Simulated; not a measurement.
Polarisability of the thorium ion Th4+, [Rn], at imaginary frequency. Calculated with a radial shooting solver on a logarithmic mesh with Libxc functionals: scalar-relativistic Kohn-Sham, LB94 model potential, spin-unpolarised, spherical densities, finite nucleus; Fermi nuclear charge, rms radius 5.7848 fm. Response by self-consistent Sternheimer equations with the Hartree and adiabatic LDA kernel, the relativistic mass of each level held fixed and spin-orbit coupling left out.

w (hartree)  alpha1(iw) (bohr^3)  alpha2(iw) (bohr^5)
0.00266                    7.735                28.66
0.0143                     7.734                28.65
0.0360                     7.727                28.62
0.0697                     7.705                28.53
0.118                      7.648                28.29
0.186                      7.524                27.77
0.280                      7.274                26.75
0.413                      6.807                24.94
0.605                      6.013                22.05
0.892                      4.839                18.02
1.35                       3.424                13.12
2.12                       2.090                8.075
3.59                       1.080                3.919
6.94                      0.4232                1.362
17.5                      0.1004               0.2598

Static values: alpha1 = 7.735 bohr^3 (1.146 angstrom^3; uncoupled 13.12), alpha2 = 28.66 bohr^5, alpha3 = 179.4 bohr^7. C6 = 55.33, C8 = 1025, triple-dipole C9 = 305.5 atomic units. One-pole (London) frequency 4 C6 / (3 alpha1^2) = 1.233 hartree, against 2.277 for minus the highest occupied eigenvalue.

Time and hardware: the run behind this needed 0.69 s on one thread (processor not recorded).
